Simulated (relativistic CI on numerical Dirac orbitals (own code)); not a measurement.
What each ingredient does to the levels of Ts87+

Base calculation: Dirac-Coulomb-Breit CI, KLI orbitals optimised for each configuration, model QED (radiative potential, 1s self-energy scaled to tabulated hydrogen-like ionisation energies up to Z = 110 and extrapolated), unscaled Slater integrals.

Configurations in the expansion (outside the closed core [Ar]): 3d10 4s2, 3d10 4s 4p, 3d10 4p2, 3d10 4s 4d, 3d10 4s 4f, 3d10 4d2, 3d10 4f2, 3d10 4p 4d, 3d10 4p 4f, 3d10 4d 4f, 3d10 4s 5s, 3d10 4s 5p, 3d10 4s 5d, 3d10 4s 5f, 3d10 4s 5g, 3d9 4s2 4p, 3d10 4s 6s, 3d10 4s 6p, 3d10 4s 6d, 3d10 4s 6f, 3d9 4s2 4d, 3d10 4s 7s, 3d9 4s2 4f, 3d9 4s2 5s, 3d9 4s2 5p, 3d9 4s2 5d. Double excitations out of closed p, d and f shells are left out; levels of such configurations are missing from the list, as are those of other unlisted configurations, and high levels can miss mixing partners. These lack a partner that the ground configuration has and come out too high: 3d9 4s2 4p, 3d9 4s2 4d, 3d9 4s2 4f, 3d9 4s2 5s, 3d9 4s2 5p.

The lowest level and the first level of each name with at least 55 % of one term (blank where a level has no safe partner in the second run):

| Level | Base (eV) | Shift (eV) |
| --- | --- | --- |
| 3d10 4s2 1S_0 | 0.00 | 0.00 |
| 3d10 4s 4p 3P°_0 | 194.60 | -0.42 |
| 3d10 4s 4p 3P°_1 | 211.39 | +0.21 |
| 3d10 4p2 3P_0 | 443.21 | -0.28 |
| 3d10 4s 4p 3P°_2 | 1468.23 | -0.53 |
| 3d10 4s 4p 1P°_1 | 1497.86 | +1.00 |
| 3d10 4p2 3P_1 | 1700.41 | -0.60 |
| 3d10 4p2 1D_2 | 1702.70 | +4.56 |
| 3d10 4s 4d 3D_1 | 1789.24 |  |
| 3d10 4s 4d 3D_2 | 1800.11 |  |
| 3d10 4p 4d 3F°_2 | 1994.40 |  |
| 3d10 4s 4d 3D_3 | 2004.87 |  |
| 3d10 4s 4d 1D_2 | 2020.47 |  |
| 3d10 4s 4f 3F°_2 | 2323.32 |  |

At this charge energies of transitions that change n are usually good to better than 1 %, and those within a shell (Δn = 0) to a few per cent.

Task: One thing was changed in a second run, which moved the levels as shown. Which?
A. non-relativistic limit
B. Breit term removed
C. QED terms removed
D. only the first 3 configurations

Result: D. Only the first 3 configurations. With fewer configurations the levels that remain lose their mixing partners.

LS names give the leading component of a level, which can be under half, so a name can repeat, a term be missing and a line seem to break the LS rules.

Cost: of two timed runs behind this, the shorter needed 0.11 s of wall time and the longer 2.4 s, on one thread of Arm Neoverse V1. The hosts were shared with other jobs.
